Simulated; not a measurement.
Reactions of CH7BO2Si, SMILES `C[SiH2]B(O)O`.

Gas-phase electronic energies from the program, PBE0-D4/def2-TZVP geometries. CCSD(T)/CBS is the MP2 limit (def2-TZVPP, def2-QZVPP) plus CCSD(T) − MP2 in def2-TZVPP, frozen cores. This one scheme is used for every species. Each species was taken in one conformer, which may not be the lowest.

```tsv
reaction	CCSD(T)/CBS(def2) (kJ/mol)
`C[SiH2]B(O)O` + `COC(C)=O` → `C[SiH2]OC(C)=O` + `CB(O)O`	?
`C[SiH2]B(O)O` + H–F → `OB(O)F` + `C[SiH3]`	-168
`C[SiH2]B(O)O` + `C[SiH2]OB[SiH3]` → `C[SiH2]OB(O)O` + `C[SiH2]B[SiH3]`	-11
`C[SiH2]B(O)O` + `OCSP` → `C[SiH2]SP` + `OCB(O)O`	-143
`C[SiH2]B(O)O` + `O[SiH2]F` → `C[SiH2]O[SiH2]F` + `OBO`	-147
`C[SiH2]B(O)O` + HCl → `C[SiH2]B(O)Cl` + H₂O	28
`C[SiH2]B(O)O` + `[OH][AlH][SH]` → `C[S][AlH][OH]` + `OB(O)[SiH3]`	?
`C[SiH2]B(O)O` → `OCOB[SiH3]`	274
`C[SiH2]B(O)O` + `BN[SiH3]` → `BN([SiH3])[SiH2]C` + `OBO`	?
`C[SiH2]B(O)O` + `C[N](C)[AlH2]` → `C[SiH2][N](C)[AlH2]` + `CB(O)O`	-152
```

(1) Fill in the missing values. (An estimate is asked.)

Largest T1 diagnostic: 0.014, for `OCOB[SiH3]`.

Results:

(1) The calculation gave: `C[SiH2]B(O)O` + `COC(C)=O` → `C[SiH2]OC(C)=O` + `CB(O)O`: -200.9 kJ/mol; `C[SiH2]B(O)O` + `[OH][AlH][SH]` → `C[S][AlH][OH]` + `OB(O)[SiH3]`: +62.2 kJ/mol; `C[SiH2]B(O)O` + `BN[SiH3]` → `BN([SiH3])[SiH2]C` + `OBO`: -83.7 kJ/mol.

Wall times of runs on species here: PBE0-D4/def2-TZVP vibrational analysis (19 runs), 0.8 s to 5.2 min each. They ran on 2 to 4 threads of various AMD EPYC, Arm Neoverse and Intel Xeon processors (where recorded), plus one NVIDIA H100 GPU for one of the runs. Some shared hosts and GPUs; development build.
